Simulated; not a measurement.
Trial structure: [Al(Me)(OiPr)]+, ligands placed rigidly round Al1: bent 90.

```xyz
16

Al     1.3136     0.4184    -1.9080
C      2.7029     0.4184    -0.5187
H      2.6272    -0.5106     0.0592
H      2.5591     1.2788     0.1460
H      3.6894     0.4795    -0.9940
O      0.1789     0.4184    -0.7733
C     -0.8545     0.2984     0.2413
C     -0.4797    -0.8509     1.1556
C     -2.1820     0.0894    -0.4597
H     -0.8512     1.2451     0.7884
H     -0.4922    -1.7901     0.6046
H     -1.1905    -0.9161     1.9755
H      0.5144    -0.6958     1.5714
H     -2.3630     0.8885    -1.1764
H     -2.1869    -0.8647    -0.9835
H     -2.9856     0.0933     0.2717
```
Charge +1, spin multiplicity 1.

### Question
Where does a relaxation with B3LYP (VWN5)/def2-TZVP, restricted as run take it?

### Answer
After 22 energy evaluations the energy has fallen by 166.1 kJ/mol and the intended bonds are there, in a shape that is linear. The end point (C1): very flat minimum (lowest mode 8i cm⁻¹; its symmetry is not resolved).

Final geometry:
Distances (Å): Al1–C2 1.916, Al1–O6 1.602, C2–H3 1.091, C2–H4 1.092, C2–H5 1.092, O6–C7 1.463, C7–C8 1.515, C7–C9 1.515, C7–H10 1.092, C8–H11 1.092, C8–H12 1.091, C8–H13 1.091, C9–H14 1.091, C9–H15 1.092, C9–H16 1.091; angles (°): C2–Al1–O6 179.4, Al1–C2–H3 109.4, Al1–C2–H4 109.4, Al1–C2–H5 109.4, H3–C2–H4 109.6, H3–C2–H5 109.6, H4–C2–H5 109.6, Al1–O6–C7 177.5, O6–C7–C8 108.6, O6–C7–C9 108.6, O6–C7–H10 104.5, C8–C7–C9 114.2, C8–C7–H10 110.2, C9–C7–H10 110.2, C7–C8–H11 111.0, C7–C8–H12 109.4, C7–C8–H13 111.3, H11–C8–H12 108.0, H11–C8–H13 109.2, H12–C8–H13 107.8, C7–C9–H14 111.3, C7–C9–H15 111.0, C7–C9–H16 109.4, H14–C9–H15 109.2, H14–C9–H16 107.8, H15–C9–H16 108.0.

Bonds are judged by distance (1.2 times the sum of covalent radii, 1.32 for bridging hydrogen, 1.5 where pieces are held stiffly; atoms across a flat four-ring of two O, N, S or halogen bridges, and doubly bridged s-block atoms, are not joined).
